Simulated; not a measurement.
Ho+, 66 electrons, occupied as [Xe] 4f12 (not the ground configuration). Method: scalar-relativistic Kohn-Sham, PBE, spin-polarised, spherical densities, finite nucleus; open shells are filled with parallel spins first (spin-orbit coupling, left out, can overturn this in heavy ions); Fermi nuclear charge, rms radius 5.2022 fm; computed with a radial shooting solver on a logarithmic mesh with Libxc functionals.

Local quantities along the radius. ELF = 1/(1 + alpha^2) is the electron localisation function; alpha = (tau - tau_W)/tau_unif compares the Pauli kinetic energy density with that of the uniform gas (summed over spins). tau is taken from the large components.

```
   r/bohr * ELF (the largest magnitude, 0.999, reaches the edge; | marks zero)
 0.001895 |                                                      *
 0.002206 |                                                      *
 0.002589 |                                                      *
 0.003014 |                                                      *
 0.003508 |                                                      *
 0.004117 |                                                      *
 0.004793 |                                                      *
  0.00558 |                                                      *
 0.006548 |                                                      *
 0.007623 |                                                      *
 0.008874 |                                                     *
  0.01041 |                                                     *
  0.01212 |                                                    *
  0.01411 |                                                 *
  0.01656 |                                            *
  0.01928 |                                    *
  0.02245 |                           *
  0.02634 |                   *
  0.03067 |                 *
   0.0357 |                    *
   0.0419 |                           *
  0.04877 |                                  *
  0.05678 |                                       *
  0.06663 |                                        *
  0.07757 |                                    *
   0.0903 |                           *
    0.106 |                   *
   0.1234 |                   *
   0.1436 |                          *
   0.1685 |                                   *
   0.1962 |                                        *
   0.2284 |                                     *
   0.2681 |                        *
   0.3121 |             *
   0.3633 |               *
   0.4263 |                             *
   0.4963 |                                      *
   0.5778 |                                      *
    0.678 |                                *
   0.7893 |                      *
   0.9189 |                 *
    1.078 |                   *
    1.255 |                          *
    1.461 |                              *
    1.715 |                              *
    1.997 |                       *
    2.324 |             *
    2.728 |    *
    3.175 |*
    3.697 *
    4.338 *
     5.05 *
    5.879 *
    6.899 *
    8.032 *
     9.35 *
    10.97 *
    12.77 *
```

On this mesh the ELF has minima near r = 0.031, 0.12, 0.31, 0.92 bohr, which separate the shells, and maxima near 0.067 (0.74), 0.20 (0.74), 0.58 (0.70), 1.5 (0.57).

Time and hardware: the calculation behind this took 0.49 s on one thread of Arm Neoverse N1. The host was shared, so the time is rough.
